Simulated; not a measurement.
Consider the ligand exchange at the Si–C bond: `CC(O)(F)[SiH2]F` + `N[SiH2][SiH3]` → `F[SiH2]N[SiH2][SiH3]` + `CC(O)F`.

Calculated with an electronic-structure code (gas phase, PBE0-D4/def2-TZVP geometries, no zero-point term in ΔE). CBS: MP2 limit from def2 TZ/QZ plus the TZ coupled-cluster correction, frozen cores. This one scheme is used for every species. Functionals use def2-TZVPP. Each species was taken in one conformer, which may not be the lowest.

| level | ΔE (kJ/mol) |
| --- | --- |
| PBE0 | -107.8 |
| HF/def2-TZVPP | -126.6 |
| CCSD(T)/def2-TZVPP | -113.3 |
| HF/def2-QZVPP | -127.8 |

**Question.** What does CCSD(T)/CBS give? (An estimate is asked.)

**Answer.** Computed: -112.2 kJ/mol. The listed levels differ from it by 4.4, -14.4, -1.1, -15.6 kJ/mol.

Largest T1 diagnostic among the species: 0.012.

From PBE to PBE0 (25 % exact exchange), in def2-TZVPP and without D4, ΔE moves by −7.4 kJ/mol. In def2-TZVPP, CCSD(T) changes the Hartree–Fock value by +13.3 kJ/mol (the triples alone add +2.1 kJ/mol) and MP2 changes it by +10.2 kJ/mol.

CCSD(T)/CBS has its own doubt, a few kJ/mol and more with outer-core shells, so smaller differences from it don't rank the levels.

Wall-clock times of runs on species here (9 to 13 atoms): PBE0-D4/def2-TZVPP single point (4 runs), 3.1 to 10 s each on 2 to 4 threads; PBE0-D4/def2-TZVP vibrational analysis, 3.9 min on 2 threads. They ran on Arm Neoverse V2 or Intel Xeon at 2.5 GHz (where recorded). Some hosts were shared, and the program was a development build.
